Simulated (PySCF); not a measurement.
**Structure from NMR data**

Molecular formula: C5H9ClSi. Simulated spectra:

1H NMR (500 MHz, computed): δ 6.03 (m, 1H), 5.98 (m, 1H), 5.31 (m, 1H), 2.57 (m, 1H), 2.33 (m, 1H), 1.90 (m, 1H), 1.68 (m, 1H), 1.23 (m, 1H), 1.13 (m, 1H).

13C{1H} NMR (computed): δ 137.0 (CH), 133.2 (CH), 27.0 (CH2), 19.6 (CH2), 15.4 (CH2).

Non-relativistic, one conformer, no solvent model. σ from GIAO-PBE0/pcSseg-1; GFN2-xTB geometry; PySCF 2.14.0 with density-fitted response routines.

Chemical shifts δ = σref − σ; TMS for 1H (31.72 ppm) and 13C (186.93 ppm), all at this level.

Choose the structure that fits.
A. Cl[Si@@H]1CC=CCC1
B. C#C[C@](C)(Cl)[SiH2]C
C. ClC1=C[SiH2]CCC1
D. C/C(CCl)=C1\C[SiH2]1

Results:

A. 

1. The formula gives 2 degrees of unsaturation (1 ring in the answer).
2. 5 carbon signals for 5 carbons: no two carbons are equivalent.
3. Carbon types of the structure: 2 × CH, 3 × CH2, leaving 1 H on heteroatoms.
4. δC 137.0, 133.2: alkene CH; an sp2 carbon of a C=C bond.
5. δC 27.0: allylic sp3 CH2; aliphatic region, no heteroatom directly attached.
6. δH 6.03, 5.98: hydrogen on an alkene CH; a vinylic proton, deshielded by the sp2 carbon and the C=C anisotropy.
7. δH 2.57, 2.33: hydrogen on an allylic sp3 CH2; allylic position.
8. δH 1.90, 1.68: hydrogen on an allylic sp3 CH2 bonded to Si; allylic position.

The others: C#C[C@](C)(Cl)[SiH2]C would give 5 signals for carbon-bound and other non-exchanging H, not 9; C/C(CCl)=C1\C[SiH2]1 would give 4 signals for carbon-bound and other non-exchanging H, not 9; ClC1=C[SiH2]CCC1 would give 5 signals for carbon-bound and other non-exchanging H, not 9.

Shifts are as computed. Against solution values, carbons near 30 ppm lie about +3 ppm off and those near 130 ppm about +5 ppm. Of 1309 compounds with measured shifts, 239 miss one by over three times the rms of a fit or turn the order of signals round; such compounds aren't used in these exercises. Multiplicities follow the n + 1 count of equivalent neighbours, as no J values were calculated; m marks all less simple cases, F and P coupling included.

Timing: 4 timed runs behind this (PBE0/pcSseg-1 NMR shielding; inputs of 16 atoms) took 28 to 48 s of wall time each, on one thread of Arm Neoverse N1 or Arm Neoverse V1. The hosts were shared, so the times are rough.
